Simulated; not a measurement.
Values are calculated unless marked as measured or tabulated.
Si VIII, 7 electrons, occupied as 1s1 2s2 2p4 (not the ground configuration).

Level of theory: non-relativistic Kohn-Sham, PBE, spin-polarised, spherical densities, point nucleus; open shells are filled with parallel spins first (a radial shooting solver on a logarithmic mesh with Libxc functionals).

Energy parts (hartree):
total: -197.80956
kinetic: 197.59568
electron-nucleus: -438.23875
Hartree: 55.97774
exchange-correlation: -13.14423

Orbitals (lengths in bohr, moments of r in powers of bohr; r(max) is where P^2 peaks):
| orbital | occ. | eigenvalue (hartree) | r(max) | <r^4> |
|---|---|---|---|---|
| 1s up | 1 | -78.73398 | 0.07169 | 0.0006387 |
| 1s down | 0 | -75.84937 | 0.07228 | 0.0006797 |
| 2s up | 1 | -12.13718 | 0.4166 | 0.1508 |
| 2s down | 1 | -11.72582 | 0.4233 | 0.1627 |
| 2p up | 3 | -10.88669 | 0.3358 | 0.1141 |
| 2p down | 1 | -10.41679 | 0.3445 | 0.1275 |

The highest occupied level is 2p down at -283.46 eV. The configuration is held as typed, so some empty levels lie below it. Summed over all electrons, <r^2> = 1.581 bohr^2, which gives a Langevin (diamagnetic) susceptibility term of -1.25 x 10^-6 cm^3/mol.

Timing: the run behind this took 0.06 s of wall time on one thread (processor not recorded).
